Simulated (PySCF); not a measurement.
## The 6-electron isoelectronic series, non-relativistic

Calculated with PySCF 2.14 from differences of total energies of unrestricted determinants, without spin-orbit coupling. Each ion has its own even-tempered basis scaled to its charge (17s10p5d5f4g for the first); frozen: nothing. Ionisation energies in eV, correlation energies of the ion in mhartree.

```
   ion      configuration      UHF      LDA      PBE     PBE0   r2SCAN  MP2 (all electrons)  E_corr MP2  NIST (with spin-orbit, Breit and QED)
 Th⁸⁴⁺  [He] 2s2 2p2 (3P)  25317.0  25306.3  25313.1  25314.4  25320.3              25313.5      -314.4                        29410 ± 200 (t)
  U⁸⁶⁺  [He] 2s2 2p2 (3P)  26504.7  26493.7  26500.7  26501.9  26508.0              26501.0      -317.7                        31060 ± 240 (t)
 Pu⁸⁸⁺  [He] 2s2 2p2 (3P)  27719.5  27708.2  27715.4  27716.7  27722.8              27715.7      -321.3                        32800 ± 300 (t)
 Am⁸⁹⁺  [He] 2s2 2p2 (3P)  28337.1  28325.7  28333.0  28334.3  28340.5              28333.3      -322.9                        33700 ± 300 (t)
 Cm⁹⁰⁺  [He] 2s2 2p2 (3P)  28961.6  28949.9  28957.3  28958.7  28965.0              28957.7      -324.6                        34600 ± 300 (t)
 Cf⁹²⁺  [He] 2s2 2p2 (3P)  30230.8  30218.9  30226.5  30227.9  30234.3              30226.9      -327.8                        36500 ± 400 (t)
 Fm⁹⁴⁺  [He] 2s2 2p2 (3P)  31527.3  31515.1  31522.9  31524.2  31530.8              31523.2      -331.5                        38400 ± 400 (t)
 No⁹⁶⁺  [He] 2s2 2p2 (3P)  32851.0  32838.5  32846.4  32847.9  32854.5              32846.8      -334.8                        40500 ± 400 (t)
 Rf⁹⁸⁺  [He] 2s2 2p2 (3P)  34201.9  34189.0  34197.2  34198.7  34205.5              34197.6      -338.1                        42700 ± 500 (t)
Sg¹⁰⁰⁺  [He] 2s2 2p2 (3P)  35580.0  35566.8  35575.2  35576.7  35583.7              35575.6      -341.4                        44900 ± 500 (t)
```

Each ion has its own basis, so a series isn't perfectly smooth.

NIST values marked (s) are semi-empirical, (t) theoretical. Open shells are high-spin determinants of the terms that Hund's rules give.

All relativistic terms are absent from the calculated values; where these lie close to NIST, scalar and spin-orbit shifts of opposite sign can cancel.
